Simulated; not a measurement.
C₂H₃AuOSe⁻, that is Au(CO)(SeMe) with one electron more. Total charge -1; doublet. Geometry PBE-D4/def2-SVP, that of the neutral singlet; atoms count from 1.

```xyz
8

Au    1.120    1.045    0.231
C     1.840    2.000    1.753
O     2.248    2.557    2.675
Se    0.253   -0.114   -1.687
C    -1.165   -1.213   -0.842
H    -0.737   -1.906   -0.096
H    -1.625   -1.797   -1.661
H    -1.934   -0.573   -0.374
```

In the def2 sets Au takes a core potential; there is no spin–orbit coupling. The highest occupied level of the charge -1 doublet lies above zero (up to 1.04 eV). By energy differences its removal costs 0.67 eV (vertical, to the charge 0 singlet, at PBE0-D4/def2-TZVPD); a positive level beside a positive removal energy at the same level points to self-interaction error.

(1) Estimate the Mulliken populations from the PBE0/def2-TZVPD orbitals of the program.

(2) Where does the spin sit?

(3) And the Mayer bond orders between bonded heavy atoms (over 0.3)?

## Answers

(1) 
```
atom  charge (e)  spin (α − β)  d electrons
 Au1       -0.28          0.24         9.42
  C2        0.23          0.51            –
  O3       -0.40          0.18            –
 Se4       -0.59          0.07            –
  C5       -0.53          0.04            –
  H6        0.21         -0.02            –
  H7        0.16          0.00            –
  H8        0.21         -0.02            –
```
Mulliken values and Mayer orders depend strongly on the basis. With diffuse functions, as here, like atoms can get unlike values, and bond orders can come out too low or too high.

(2) Summed by element: Au 0.24, C 0.55, O 0.18, Se 0.07, H -0.05, of 1 unpaired in all. Largest on single atoms: C2 0.51, Au1 0.24, O3 0.18.

(3) Au1–C2 1.15 (1.94 Å); Au1–Se4 0.89 (2.40 Å); C2–O3 2.18 (1.15 Å); Se4–C5 0.88 (1.98 Å).
